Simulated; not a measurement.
Start from `NC(N)S` and change one atom or group to get `NC(N)([SiH3])S`.

PBE0-D4/def2-TZVP geometries, multiplicity 1. Each molecule was computed in one conformer, which needn't be the lowest.

```csv
property,`NC(N)S`
HOMO energy (PBE/def2-TZVPP) / eV,-5.49
HOMO–LUMO gap (B3LYP/def2-TZVPP) / eV,6.55
size of the dipole moment (ωB97M-V/def2-TZVPP) / D,2.25
HOMO energy (PBE0/def2-TZVPP) / eV,-6.79
HOMO–LUMO gap (ωB97M-V/def2-TZVPP) / eV,11.00
LUMO energy (B3LYP/def2-TZVPP) / eV,-0.01
```

Q: What does the change do to each property? (Best estimate.)

A: Computed: 
```json
{"property": "HOMO energy (PBE/def2-TZVPP) / eV", "`NC(N)([SiH3])S`": "-5.50", "shift": "-0.01"}
{"property": "HOMO–LUMO gap (B3LYP/def2-TZVPP) / eV", "`NC(N)([SiH3])S`": "6.09", "shift": "-0.46"}
{"property": "size of the dipole moment (ωB97M-V/def2-TZVPP) / D", "`NC(N)([SiH3])S`": "1.03", "shift": "-1.22"}
{"property": "HOMO energy (PBE0/def2-TZVPP) / eV", "`NC(N)([SiH3])S`": "-6.78", "shift": "0.01"}
{"property": "HOMO–LUMO gap (ωB97M-V/def2-TZVPP) / eV", "`NC(N)([SiH3])S`": "10.54", "shift": "-0.46"}
{"property": "LUMO energy (B3LYP/def2-TZVPP) / eV", "`NC(N)([SiH3])S`": "-0.46", "shift": "-0.45"}
```

Dipoles are sizes alone; their direction can turn.

B3LYP here is the variant with VWN-RPA as its local correlation; programs differ in this.

Positive LUMOs are unbound, so they and the gaps depend on the basis.

Wall-clock times of runs on species here (10 to 13 atoms): PBE0-D4/def2-TZVPP single point (2 runs), 3.5 to 4.3 s each on 2 to 4 threads; B97M-V/def2-TZVPP single point, 11 s on 2 threads; PBE0-D4/def2-TZVP relaxation (2 runs), 28 to 43 s each on 2 to 4 threads; PBE0-D4/def2-TZVP vibrational analysis, 2.5 min on 2 threads. The processor was Arm Neoverse V1. The hosts were shared, and the program was a development build.
